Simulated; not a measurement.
Valence configurations of U II (all share [Rn]). All-electron calculation, Dirac Kohn-Sham, PBE, spin-unpolarised, spherical densities, finite nucleus; open shells fill j = l - 1/2 first; Fermi nuclear charge, rms radius 5.8571 fm. Program: a radial shooting solver on a logarithmic mesh with Libxc functionals. Energies are relative to 5f3 7s2; eigenvalues in eV.

| valence | E (eV) | e(5f5/2) | e(6d3/2) | e(7p1/2) | e(7s1/2) |
|---|---|---|---|---|---|
| 5f3 7s2 | 0.000 | -10.836 | - | - | -9.883 |
| 5f3.5 7s1.5 | -0.076 | -8.643 | - | - | -9.260 |
| 5f2 7s2 7p1 | 6.531 | -16.638 | - | -7.795 | -11.621 |
| 5f3.5 6d1 7s0.5 | 1.238 | -7.365 | -7.196 | - | -8.619 |
| 5f2 6d1 7s2 | 2.856 | -14.093 | -10.127 | - | -10.414 |
| 5f5 | 3.617 | -3.809 | - | - | - |
| 5f3 7s1.5 7p0.5 | 1.693 | -11.301 | - | -6.753 | -10.154 |
| 5f3 6d0.5 7s1.5 | 0.451 | -10.111 | -8.572 | - | -9.540 |
| 5f3.5 6d1.5 | 1.975 | -6.778 | -6.797 | - | - |
| 5f2 6d1 7s1 7p1 | 6.474 | -15.005 | -10.826 | -7.289 | -10.935 |

NIST lists [Rn] 5f3 7s2 as the ground configuration; this level of theory puts 5f3.5 7s1.5 lower, by 0.076 eV. The energies are those of spherical spin-averaged densities, not of single terms.

Timing: 10 timed runs behind this took 0.2 to 0.23 s of wall time each (median 0.21 s), on one thread (processor not recorded).
